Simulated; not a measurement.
Values are calculated unless marked as measured or tabulated.
Isoelectronic series with 19 electrons, each ion in its NIST ground configuration. Level of theory: Dirac Kohn-Sham, PBE, spin-unpolarised, spherical densities, finite nucleus; open shells fill j = l - 1/2 first; Fermi nuclear charge, rms radius of each element as measured or else 0.836 A^(1/3) + 0.57 fm (a radial shooting solver on a logarithmic mesh with Libxc functionals). Total energies (hartree) and orbital eigenvalues (hartree) (* marks an orbital that is empty in some or all of the ions):

ion    configuration  E (hartree)     3d5/2*      3d3/2      3p3/2      3p1/2
At66+       [Ar] 3d1  -18049.4664  -269.7964  -275.4406  -287.3100  -312.5073
Rn67+       [Ar] 3d1  -18544.9008  -277.6503  -283.6059  -295.6599  -322.3683
Fr68+       [Ar] 3d1  -19049.7580  -285.6173  -291.8973  -304.1368  -332.4341
Ra69+       [Ar] 3d1  -19563.8011  -293.6978  -300.3154  -312.7413  -342.7086
Ac70+       [Ar] 3d1  -20087.5215  -301.8916  -308.8606  -321.4738  -353.1965
Th71+       [Ar] 3d1  -20620.2855  -310.1993  -317.5338  -330.3353  -363.9012
Pa72+       [Ar] 3d1  -21163.5923  -318.6202  -326.3348  -339.3254  -374.8293
U73+        [Ar] 3d1  -21715.9073  -327.1553  -335.2649  -348.4456  -385.9833

Cost: 8 timed runs behind this took 0.09 s of wall time each, on one thread (processor not recorded).
